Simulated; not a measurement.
Kinetic energies: the exact non-interacting value of the Kohn-Sham orbitals and orbital-free approximations, in hartree. Species: Ag [Kr] 4d10 5s1; Bh [Rn] 5f14 6d5 7s2; Co4+ [Ar] 3d5. All-electron calculation, non-relativistic Kohn-Sham, LDA (Slater exchange, Perdew-Wang correlation), spin-polarised, spherical densities, point nucleus. Program: a radial shooting solver on a logarithmic mesh with Libxc functionals. Every spin shell is full or empty, so the densities are truly spherical. Functionals are evaluated on that one density, not self-consistently.

functional           Ag       Bh     Co4+
exact           5191.82  36718.8  1374.54
Thomas-Fermi     4912.0    35180   1285.4
von Weizsacker   2199.2    11775   708.41
TF + vW/9        5156.3    36489   1364.1
TF + vW/5        5351.8    37535   1427.1
APBEK            5198.2    36739   1375.7
revAPBEK         5207.8    36782   1379.3
Perdew 92        5156.8    36491   1364.3
Thakkar          5163.1    36407   1368.9
PG1              5992.3    40790   1646.0
DePristo-Kress   5187.2    36646   1373.4
Ernzerhof        5171.3    36554   1370.2

Timing: 3 timed runs behind this took 0.21 to 0.51 s of wall time each, on one thread (processor not recorded).
